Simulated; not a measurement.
Relaxation of Ru2(CO)6Te2 (Te2Ru2C6O6) with RKS PBE-D4/def2-SVP.

```sh
$ dft run in.yaml --threads 4 --pin off --events-out ev --progress --plain --max-ram 6963MiB
```

```yaml
crystal:
  periodic: [false, false, false]
  atoms:
    - {symbol: Ru, position_ang: [1.336640, -0.288500, 0.394670]}
    - {symbol: C, position_ang: [0.550570, -1.801860, 1.172070]}
    - {symbol: O, position_ang: [0.124480, -2.742480, 1.659280]}
    - {symbol: C, position_ang: [3.169700, -0.644640, 0.857010]}
    - {symbol: O, position_ang: [4.223490, -0.856330, 1.224460]}
    - {symbol: C, position_ang: [0.909480, 0.795450, 1.862130]}
    - {symbol: O, position_ang: [0.710120, 1.448670, 2.777270]}
    - {symbol: Ru, position_ang: [-0.877060, 0.395710, -1.048550]}
    - {symbol: C, position_ang: [-2.005290, 0.914990, -2.517530]}
    - {symbol: O, position_ang: [-2.751560, 1.193960, -3.327050]}
    - {symbol: C, position_ang: [-1.918030, -1.030910, -0.422530]}
    - {symbol: O, position_ang: [-2.594700, -1.887690, -0.088200]}
    - {symbol: C, position_ang: [-1.547250, 1.572780, 0.246910]}
    - {symbol: O, position_ang: [-1.988880, 2.314320, 0.994500]}
    - {symbol: Te, position_ang: [1.513140, 1.617840, -1.548990]}
    - {symbol: Te, position_ang: [1.145140, -1.001290, -2.235470]}
basis:
  gaussian: {orbitals: def2-SVP}
hamiltonian: {xc: pbe, dispersion: d4}
scf: {lower_state_search: "off"}
output: {orbitals: {seedname: orbitals}}
relax: {f_tol: 0.03, max_steps: 70}
```

It took 1.8 min on 4 threads of Arm Neoverse V1 on a shared host, peak host memory 0.69 GiB.

Positions (Å) and forces (eV/Å) at steps 1, 2, 3, 4, 5, 6, 7, 8, 9, 10, 11, 12, 13, 14 of 14:

```xyz
16
step=1 energy=-38233.8628 eV
Ru    1.337   -0.288    0.395    0.277   -0.101    0.187
C     0.551   -1.802    1.172    1.148    1.566   -0.885
O     0.124   -2.742    1.659   -0.992   -1.818    0.955
C     3.170   -0.645    0.857   -2.749    0.535   -0.778
O     4.223   -0.856    1.224    2.579   -0.517    0.796
C     0.909    0.795    1.862    0.759   -1.154   -1.623
O     0.710    1.449    2.777   -0.558    1.296    1.783
Ru   -0.877    0.396   -1.049   -0.282    0.101   -0.178
C    -2.005    0.915   -2.518    1.784   -0.767    2.181
O    -2.752    1.194   -3.327   -1.738    0.715   -2.025
C    -1.918   -1.031   -0.423    1.057    1.589   -0.963
O    -2.595   -1.888   -0.088   -1.260   -1.728    0.803
C    -1.547    1.573    0.247    0.649   -1.153   -1.671
O    -1.989    2.314    0.995   -0.805    1.399    1.602
Te    1.513    1.618   -1.549    0.082    0.182   -0.058
Te    1.145   -1.001   -2.235    0.046   -0.145   -0.127
16
step=2 energy=-38234.1116 eV
Ru    1.410   -0.320    0.466   -0.304    0.186   -0.550
C     0.684   -1.867    1.248    0.017    0.080   -0.029
O     0.265   -2.831    1.741   -0.055   -0.042    0.005
C     3.245   -0.672    0.900   -0.372    0.120   -0.189
O     4.331   -0.887    1.242    0.108   -0.039    0.028
C     1.042    0.783    1.943    0.004   -0.057   -0.047
O     0.849    1.456    2.869   -0.053    0.054    0.024
Ru   -0.974    0.421   -1.087    0.639   -0.105    0.067
C    -2.074    0.942   -2.568    0.315   -0.136    0.255
O    -2.808    1.236   -3.416   -0.062    0.050   -0.079
C    -2.043   -1.015   -0.515    0.037    0.068   -0.006
O    -2.730   -1.892   -0.187    0.004   -0.066    0.045
C    -1.674    1.638    0.163    0.032   -0.065   -0.043
O    -2.127    2.401    0.912    0.007    0.031    0.064
Te    1.486    1.627   -1.511   -0.203   -0.410    0.139
Te    1.119   -1.020   -2.200   -0.113    0.330    0.316
16
step=3 energy=-38234.0597 eV rejected
Ru    1.328   -0.296    0.423    0.382   -0.095    0.131
C     0.599   -1.842    1.204    0.011   -0.013    0.045
O     0.174   -2.806    1.696   -0.012    0.040   -0.037
C     3.161   -0.644    0.836   -0.001   -0.002    0.093
O     4.251   -0.861    1.169   -0.035    0.008   -0.079
C     0.956    0.808    1.898    0.019   -0.014    0.055
O     0.757    1.482    2.823   -0.029   -0.008   -0.056
Ru   -0.902    0.395   -1.029   -0.269    0.121   -0.291
C    -1.982    0.916   -2.517   -0.092   -0.022    0.030
O    -2.709    1.214   -3.372    0.091    0.007    0.006
C    -1.968   -1.042   -0.455   -0.059    0.006    0.004
O    -2.651   -1.921   -0.122    0.061    0.015    0.010
C    -1.600    1.611    0.222   -0.046    0.007    0.004
O    -2.050    2.373    0.976    0.043   -0.034   -0.006
Te    1.500    1.619   -1.533   -0.027    0.024    0.055
Te    1.134   -1.006   -2.219   -0.037   -0.040    0.036
16
step=4 energy=-38234.1476 eV
Ru    1.370   -0.306    0.441    1.887   -0.773    1.945
C     0.661   -1.856    1.234   -0.090   -0.043   -0.007
O     0.250   -2.822    1.732   -0.017    0.011   -0.011
C     3.202   -0.657    0.869   -0.015    0.034   -0.069
O     4.290   -0.876    1.210   -0.054    0.004   -0.040
C     1.017    0.788    1.928   -0.072    0.062    0.026
O     0.831    1.458    2.858   -0.026    0.006   -0.015
Ru   -0.935    0.407   -1.060   -2.578    0.613   -0.962
C    -2.029    0.928   -2.542    0.070   -0.022   -0.016
O    -2.762    1.227   -3.391    0.060   -0.001    0.036
C    -2.020   -1.021   -0.498    0.011   -0.075    0.063
O    -2.713   -1.895   -0.174    0.024   -0.008    0.018
C    -1.652    1.627    0.178    0.031    0.031    0.088
O    -2.112    2.392    0.921    0.017   -0.011    0.012
Te    1.483    1.615   -1.510    0.443    0.562   -0.410
Te    1.118   -1.010   -2.195    0.309   -0.389   -0.659
16
step=5 energy=-38234.1546 eV
Ru    1.395   -0.315    0.463   -0.375    0.193   -0.527
C     0.658   -1.861    1.241   -0.011   -0.062    0.053
O     0.225   -2.823    1.728    0.007    0.091   -0.061
C     3.226   -0.662    0.871   -0.070    0.023    0.002
O     4.319   -0.881    1.198   -0.046    0.005   -0.047
C     1.013    0.791    1.934    0.005    0.032    0.089
O     0.804    1.471    2.854   -0.017   -0.049   -0.107
Ru   -0.965    0.415   -1.074    0.647   -0.126    0.139
C    -2.040    0.936   -2.563    0.022   -0.036    0.060
O    -2.761    1.238   -3.421    0.064    0.000    0.027
C    -2.024   -1.026   -0.493   -0.078   -0.049    0.017
O    -2.698   -1.910   -0.153    0.097    0.067   -0.009
C    -1.657    1.629    0.184   -0.054    0.049    0.038
O    -2.100    2.390    0.943    0.067   -0.075   -0.044
Te    1.485    1.614   -1.514   -0.139   -0.113    0.167
Te    1.121   -1.008   -2.198   -0.120    0.050    0.202
16
step=6 energy=-38234.1676 eV
Ru    1.385   -0.312    0.457   -0.353    0.187   -0.528
C     0.638   -1.855    1.231    0.056    0.023    0.025
O     0.198   -2.815    1.715   -0.032    0.007   -0.021
C     3.216   -0.659    0.863   -0.168    0.037   -0.002
O     4.309   -0.876    1.184    0.081   -0.019   -0.013
C     0.993    0.797    1.924    0.051   -0.043    0.017
O     0.776    1.478    2.840   -0.037    0.013   -0.026
Ru   -0.956    0.412   -1.067    0.638   -0.118    0.120
C    -2.028    0.934   -2.556    0.062   -0.064    0.147
O    -2.744    1.236   -3.417   -0.016    0.035   -0.074
C    -2.006   -1.032   -0.479   -0.039    0.047   -0.032
O    -2.674   -1.918   -0.133    0.039   -0.013    0.023
C    -1.640    1.623    0.198   -0.039   -0.017   -0.050
O    -2.077    2.380    0.963    0.031   -0.009    0.023
Te    1.489    1.625   -1.516   -0.172   -0.307    0.127
Te    1.122   -1.017   -2.204   -0.101    0.240    0.263
16
step=7 energy=-38234.1740 eV
Ru    1.362   -0.305    0.445    1.051   -0.425    1.071
C     0.610   -1.844    1.219    0.032    0.000    0.018
O     0.157   -2.800    1.697   -0.030   -0.033    0.011
C     3.191   -0.651    0.843    0.049   -0.013    0.052
O     4.289   -0.870    1.147    0.038   -0.007   -0.016
C     0.963    0.804    1.909    0.032   -0.016    0.014
O     0.730    1.489    2.817   -0.025    0.030    0.024
Ru   -0.936    0.404   -1.052   -1.424    0.339   -0.540
C    -2.000    0.926   -2.541   -0.069    0.007   -0.027
O    -2.701    1.235   -3.412    0.003    0.017   -0.038
C    -1.981   -1.040   -0.457   -0.027    0.017   -0.021
O    -2.635   -1.931   -0.100   -0.009   -0.038    0.024
C    -1.618    1.611    0.217   -0.027    0.002   -0.025
O    -2.044    2.363    0.992   -0.005    0.024    0.039
Te    1.491    1.625   -1.519    0.225    0.191   -0.256
Te    1.124   -1.017   -2.207    0.186   -0.096   -0.331
16
step=8 energy=-38234.1812 eV
Ru    1.377   -0.310    0.455   -0.292    0.151   -0.415
C     0.629   -1.850    1.229    0.023    0.009    0.005
O     0.178   -2.807    1.709   -0.017   -0.001   -0.005
C     3.207   -0.656    0.854   -0.028    0.006    0.015
O     4.305   -0.875    1.161    0.014   -0.004   -0.017
C     0.982    0.799    1.920    0.022   -0.014    0.000
O     0.752    1.483    2.830   -0.018    0.008   -0.005
Ru   -0.951    0.409   -1.062    0.508   -0.098    0.106
C    -2.017    0.931   -2.552   -0.005   -0.015    0.030
O    -2.720    1.240   -3.421    0.012    0.011   -0.018
C    -1.999   -1.034   -0.470   -0.010    0.017   -0.016
O    -2.656   -1.925   -0.115    0.013   -0.009    0.013
C    -1.635    1.617    0.205   -0.011   -0.005   -0.023
O    -2.064    2.371    0.978    0.010   -0.001    0.014
Te    1.488    1.619   -1.518   -0.131   -0.166    0.124
Te    1.123   -1.012   -2.203   -0.092    0.112    0.194
16
step=9 energy=-38234.1852 eV
Ru    1.374   -0.309    0.454   -0.214    0.114   -0.315
C     0.625   -1.849    1.229    0.009   -0.004    0.006
O     0.171   -2.805    1.707   -0.007    0.006   -0.006
C     3.204   -0.655    0.850    0.012   -0.003    0.019
O     4.304   -0.875    1.151   -0.009    0.002   -0.018
C     0.978    0.800    1.919    0.011   -0.001    0.008
O     0.744    1.486    2.826   -0.009    0.000   -0.010
Ru   -0.949    0.408   -1.060    0.383   -0.073    0.075
C    -2.012    0.931   -2.551   -0.023    0.000   -0.004
O    -2.710    1.242   -3.424    0.021    0.002    0.002
C    -1.996   -1.036   -0.466   -0.012    0.001   -0.006
O    -2.649   -1.928   -0.109    0.012    0.001    0.005
C    -1.633    1.615    0.208   -0.009    0.004   -0.006
O    -2.060    2.368    0.983    0.009   -0.006    0.004
Te    1.487    1.618   -1.517   -0.100   -0.111    0.100
Te    1.122   -1.011   -2.201   -0.074    0.069    0.146
16
step=10 energy=-38234.1844 eV rejected
Ru    1.366   -0.306    0.451    0.579   -0.232    0.591
C     0.616   -1.845    1.228   -0.017   -0.024    0.010
O     0.156   -2.800    1.704    0.006    0.004   -0.001
C     3.198   -0.653    0.841    0.067   -0.014    0.013
O     4.301   -0.874    1.125   -0.030    0.007   -0.009
C     0.967    0.804    1.915   -0.011    0.021    0.022
O     0.725    1.493    2.818    0.005   -0.006   -0.005
Ru   -0.944    0.404   -1.054   -0.782    0.186   -0.298
C    -2.000    0.930   -2.548   -0.038    0.021   -0.056
O    -2.685    1.247   -3.430    0.020   -0.009    0.025
C    -1.988   -1.041   -0.459   -0.014   -0.027    0.013
O    -2.633   -1.936   -0.095    0.002    0.008   -0.005
C    -1.628    1.611    0.215   -0.007    0.018    0.024
O    -2.050    2.361    0.995    0.000   -0.003   -0.007
Te    1.482    1.616   -1.511    0.131    0.185   -0.120
Te    1.118   -1.012   -2.195    0.091   -0.133   -0.200
16
step=11 energy=-38234.1877 eV
Ru    1.372   -0.308    0.454   -0.091    0.056   -0.156
C     0.622   -1.848    1.229   -0.004   -0.006    0.005
O     0.165   -2.803    1.707    0.000    0.006   -0.004
C     3.203   -0.655    0.847    0.020   -0.004    0.007
O     4.305   -0.875    1.139   -0.016    0.003   -0.010
C     0.975    0.802    1.918   -0.002    0.005    0.008
O     0.736    1.490    2.823   -0.001   -0.003   -0.007
Ru   -0.948    0.407   -1.058    0.185   -0.032    0.023
C    -2.008    0.931   -2.551   -0.015    0.006   -0.016
O    -2.699    1.245   -3.429    0.016   -0.003    0.011
C    -1.994   -1.038   -0.464   -0.006   -0.007    0.004
O    -2.643   -1.932   -0.104    0.007    0.004   -0.001
C    -1.633    1.614    0.210   -0.004    0.005    0.006
O    -2.056    2.365    0.988    0.004   -0.005   -0.003
Te    1.484    1.616   -1.513   -0.054   -0.048    0.057
Te    1.119   -1.011   -2.197   -0.041    0.025    0.077
16
step=12 energy=-38234.1881 eV
Ru    1.369   -0.308    0.455    0.101   -0.031    0.072
C     0.617   -1.846    1.232    0.005   -0.009    0.009
O     0.157   -2.801    1.708   -0.001    0.002   -0.001
C     3.202   -0.654    0.838    0.011   -0.006    0.020
O     4.307   -0.874    1.119   -0.010    0.003   -0.008
C     0.970    0.804    1.918    0.007    0.001    0.013
O     0.728    1.495    2.820   -0.001    0.000   -0.003
Ru   -0.949    0.405   -1.054   -0.105    0.032   -0.063
C    -1.999    0.932   -2.553   -0.023    0.003   -0.003
O    -2.681    1.250   -3.437    0.011   -0.003    0.006
C    -1.992   -1.042   -0.460   -0.015   -0.003   -0.003
O    -2.637   -1.937   -0.098    0.003    0.001    0.000
C    -1.633    1.611    0.216   -0.011    0.007    0.000
O    -2.054    2.361    0.996    0.002   -0.002    0.000
Te    1.479    1.615   -1.507    0.015    0.031   -0.013
Te    1.115   -1.013   -2.191    0.010   -0.026   -0.025
16
step=13 energy=-38234.1883 eV
Ru    1.370   -0.308    0.455    0.039   -0.008    0.018
C     0.621   -1.846    1.233   -0.010   -0.004   -0.006
O     0.162   -2.801    1.711    0.003    0.001    0.001
C     3.203   -0.655    0.841    0.009    0.000   -0.006
O     4.307   -0.875    1.124   -0.005    0.000    0.000
C     0.975    0.803    1.919   -0.008    0.007   -0.001
O     0.734    1.493    2.822    0.003   -0.003    0.000
Ru   -0.949    0.405   -1.056   -0.031    0.010   -0.028
C    -2.003    0.932   -2.552    0.002    0.002   -0.011
O    -2.686    1.250   -3.435    0.002   -0.001    0.005
C    -1.995   -1.040   -0.464    0.005   -0.008    0.006
O    -2.641   -1.935   -0.103   -0.001    0.003   -0.002
C    -1.635    1.611    0.213    0.008    0.003    0.008
O    -2.058    2.361    0.992   -0.002   -0.001   -0.002
Te    1.480    1.616   -1.508   -0.008   -0.001    0.008
Te    1.116   -1.013   -2.192   -0.005   -0.003    0.009
16
step=14 energy=-38234.1884 eV
Ru    1.370   -0.307    0.455    0.011    0.002   -0.013
C     0.620   -1.846    1.232   -0.001   -0.002    0.003
O     0.160   -2.800    1.710    0.000    0.001   -0.001
C     3.203   -0.654    0.841    0.002    0.000    0.001
O     4.307   -0.875    1.123   -0.002    0.000   -0.001
C     0.974    0.804    1.919    0.000    0.001    0.003
O     0.733    1.494    2.822    0.000    0.000   -0.001
Ru   -0.949    0.405   -1.056    0.009    0.003   -0.015
C    -2.002    0.932   -2.553   -0.002    0.000   -0.001
O    -2.685    1.250   -3.436    0.002    0.000    0.002
C    -1.994   -1.041   -0.463   -0.003   -0.002    0.001
O    -2.640   -1.936   -0.102    0.001    0.001   -0.001
C    -1.634    1.611    0.214   -0.002    0.001    0.002
O    -2.057    2.361    0.993    0.001   -0.001    0.000
Te    1.479    1.616   -1.507   -0.011   -0.014    0.007
Te    1.115   -1.014   -2.191   -0.005    0.010    0.015
```

In the def2 sets Ru, Te take a core potential; there is no spin–orbit coupling. The restricted singlet is unstable towards broken spin symmetry in Hartree–Fock (as tested in another run); at PBE-D4/def2-SVP this wasn't settled.
